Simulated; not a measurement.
Values are calculated unless marked as measured or tabulated.
Problem. Coulomb parameter of the 3d shell of the copper ion Cu2+ in the model configuration [Ar] 3d7.5 4s1.5, as a second difference U = [E(n + 0.5) + E(n - 0.5) - 2 E(n)] / (0.5)^2 with all orbitals relaxed. "Bare": the charge of the atom changes with n. "Screened": the 4s shell takes up the change at fixed total charge, which measures U(3d,3d) + U(4s,4s) - 2 U(3d,4s). Code: a radial shooting solver on a logarithmic mesh with Libxc functionals. Model: scalar-relativistic Kohn-Sham, PBE, spin-unpolarised, spherical densities, point nucleus. Estimate both.

Solution. U(bare) = 19.857 eV, U(screened by 4s) = 5.379 eV, against the Slater integral F0(3d,3d) = 29.756 eV with frozen orbitals.

Run times: 5 timed runs behind this took 0.13 s of wall time each, on one thread (processor not recorded).
